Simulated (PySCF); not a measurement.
V(CN)4: V(IV) (d1), charge 0. The structure is a model geometry with rigid ligands and bond lengths from ionic radii, not a minimum; coordination tetrahedral, point group Td, metal–donor distances 1.86 Å.

The d shell alone is too small an active space for V(CN)4 (an active orbital has only 0.66 squared overlap with the free ion's shell): its levels, fitted parameters, g values and moments show what this model gives and aren't sound predictions.

```
9

V     0.000    0.000    0.000
C     1.074    1.074    1.074
N     1.746    1.746    1.746
C    -1.074   -1.074    1.074
N    -1.746   -1.746    1.746
C    -1.074    1.074   -1.074
N    -1.746    1.746   -1.746
C     1.074   -1.074   -1.074
N     1.746   -1.746   -1.746
```

Method (PySCF 2.14, density fitting): CASSCF(1,5) with orbitals averaged over all microstates of the shell, strongly contracted NEVPT2 on the averaged canonical orbitals; basis x2c-TZVPall on the metal, x2c-SVPall elsewhere; spin-free X2C; gas phase; spin-orbit coupling by state interaction with the mean-field operator over all roots.

Question: What is the ground state?

Answer: 2E (S = 1/2, orbital degeneracy 2), with 1.0 electrons in the lower (e-type) set and 0.0 in the upper (t2-type) set, by NEVPT2.

Question: List the excited states of the same spin.

Answer: By NEVPT2: 2T2 at 16491 cm⁻¹ (606 nm). The strongest, at 16491 cm⁻¹, has f = 7.7e-03.

Question: What ligand-field parameters describe the result?

Answer: At NEVPT2 level: orbital energies 0, 0, 16491, 16491, 16491 cm⁻¹; 10Dq = 16491 cm⁻¹; ζ = 142 cm⁻¹ (free ion 245), lowered by covalency.

Question: What are the magnetic parameters?

Answer: The ground state is orbitally degenerate (an E term, whose orbital moment is quenched to first order), so no simple spin Hamiltonian is given. The lowest spin-orbit level is 4-fold; the next lies at 16475.3 cm⁻¹. μeff is 1.73 μB at 300 K and 1.71 μB at 10 K; the spin-only value is 1.73 μB.

The geometry is a model, and the complex may not exist in this form. Charge-transfer states lie outside this active space and may come lower than some of these levels. The ground state is orbitally degenerate in this regular structure, which would distort (Jahn–Teller), so its moment is that of the undistorted model. NEVPT2 on the d shell alone tends to put d–d bands too high for such charged or covalently bound ions.

The job took 11 s on one thread of Arm Neoverse V1 (shared host), with 160 basis functions, launched as `OMP_NUM_THREADS=1 python lf_run.py task.json out`.
